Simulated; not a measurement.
Geometry optimisation, RKS PBE/def2-SVP.

The input (input.yaml):

```yaml
crystal:
  periodic: [false, false, false]
  atoms:
    - { symbol: Ga, position_ang: [0.190536, -0.770111, -0.532155] }
    - { symbol: H, position_ang: [0.023413, 0.508666, 1.919585] }
    - { symbol: C, position_ang: [2.032148, -0.184214, -1.001743] }
    - { symbol: H, position_ang: [2.621634, -1.110079, -1.171736] }
    - { symbol: H, position_ang: [1.979595, 0.345902, -1.976877] }
    - { symbol: C, position_ang: [2.715226, 0.697219, 0.056779] }
    - { symbol: H, position_ang: [3.745394, 0.975833, -0.252775] }
    - { symbol: H, position_ang: [2.166129, 1.645993, 0.231212] }
    - { symbol: H, position_ang: [2.799284, 0.183349, 1.036163] }
    - { symbol: C, position_ang: [-1.609781, -0.139858, -1.100456] }
    - { symbol: H, position_ang: [-2.347118, -0.876682, -0.721135] }
    - { symbol: H, position_ang: [-1.800194, 0.805227, -0.544558] }
    - { symbol: C, position_ang: [-1.763509, 0.084232, -2.611828] }
    - { symbol: H, position_ang: [-2.780939, 0.448168, -2.869954] }
    - { symbol: H, position_ang: [-1.045442, 0.835566, -3.00233] }
    - { symbol: H, position_ang: [-1.602059, -0.849629, -3.189861] }
    - { symbol: Cl, position_ang: [0.133509, -2.550736, 0.812793] }
    - { symbol: H, position_ang: [0.013273, -0.215245, 1.895077] }
basis:
  gaussian: { orbitals: def2-SVP }
hamiltonian:
  xc: pbe
relax:
  f_tol: 0.03
  max_steps: 50
```

Launched with:

```bash
$ dft run input.yaml --threads 4 --pin off --max-ram 5120MiB --backend cpu --events-out ev --progress --plain --runs-dir out
```

Q: Where does it end, and by what steps?

A: The run converged. The force dipped under the threshold on the way, but the program's further checks kept it going. After 25 steps the energy has fallen by 0.135 eV; H2 moved furthest, 1.44 Å.

```
step  energy less start (eV)  largest force component (eV/Å)  accepted
   0                  0.0000                           1.943       yes
   1                 -0.0743                           0.145       yes
   2                 -0.0768                           0.086       yes
   3                 -0.0788                           0.023       yes
   4                 -0.0795                           0.036       yes
   5                 -0.0823                           0.058       yes
   6                 -0.0840                           0.145       yes
   7                 -0.0884                           0.129       yes
   8                 -0.0963                           0.157       yes
   9                 -0.1005                           0.159       yes
  10                 -0.1052                           0.124       yes
  11                 -0.1114                           0.116       yes
  12                 -0.1159                           0.114       yes
  13                 -0.1190                           0.104       yes
  14                 -0.1220                           0.076       yes
  15                 -0.1253                           0.089       yes
  16                 -0.1270                           0.241       yes
  17                 -0.1290                           0.177       yes
  18                 -0.1310                           0.084       yes
  19                 -0.1318                           0.116       yes
  20                 -0.1326                           0.057       yes
  21                 -0.1330                           0.031       yes
  22                 -0.1335                           0.016       yes
  23                 -0.1337                           0.066       yes
  24                 -0.1342                           0.027       yes
  25                 -0.1345                           0.021       yes
```

```xyz
18
Properties=species:S:1:pos:R:3
Ga 0.174 -0.738 -0.406
H -0.275 1.633 1.075
C 1.923 0.015 -0.976
H 2.281 -0.665 -1.782
H 1.723 0.985 -1.480
C 2.977 0.154 0.126
H 3.950 0.510 -0.277
H 2.664 0.878 0.906
H 3.160 -0.810 0.643
C -1.642 -0.671 -1.205
H -1.923 -1.726 -1.420
H -2.325 -0.350 -0.389
C -1.797 0.213 -2.449
H -2.839 0.206 -2.834
H -1.539 1.273 -2.244
H -1.144 -0.120 -3.283
Cl 0.294 -2.001 1.402
H -0.192 1.047 1.569
```

Whether the end is a true minimum wasn't checked by a vibrational analysis.

Run time: 100 s on 4 threads of Intel(R) Xeon(R) Platinum 8259CL CPU @ 2.50GHz (Skylake/Cascade Lake) (shared host), peak memory 0.29 GiB.
